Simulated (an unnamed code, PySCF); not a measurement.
Reaction R1 + 2 R2 → P1, each structure at its B3LYP-D3(BJ)/def2-TZVP stationary point, reached from a drawn start (curvature not checked).
R1, F2H2 (SMILES F.F) (charge 0, multiplicity 1):
```xyz
4

F     -1.4875    -0.7592     0.0000
H     -0.8058    -0.1238     0.0000
F      0.7838     0.7305     0.0000
H      1.5096     0.1525     0.0000
```
P1, F4H4 (SMILES F.F.F.F) (charge 0, multiplicity 1):
```xyz
8

F     -3.7252    -0.7777     0.0000
H     -2.9866    -0.2019     0.0000
F     -1.5401     0.7189     0.0000
H     -0.7358     0.2238     0.0000
F      0.6869    -0.5875     0.0000
H      1.5035    -0.1174     0.0000
F      3.0061     0.6195     0.0000
H      3.7913     0.1224     0.0000
```
R2, HF (SMILES F) (charge 0, multiplicity 1, Z-matrix in Å and degrees):
```
F
H 1 0.9245
```

P less R. No zero-point or thermal terms. One arrangement of each flexible species, with no search for the lowest. No counterpoise correction.

Run with the unnamed code with Gaussian orbitals; PySCF for the D3/D4 terms. Each number belongs to the level named beside it.

One of these levels gives -48.0 kJ/mol for the reaction energy. Which one is it?
(A) PBE-D4/def2-TZVPPD
(B) HF/aug-cc-pVQZ
(C) revPBE-D4/def2-TZVPPD

C, revPBE-D4/def2-TZVPPD. The others give -39.4 (HF/aug-cc-pVQZ), -59.9 (PBE-D4/def2-TZVPPD)
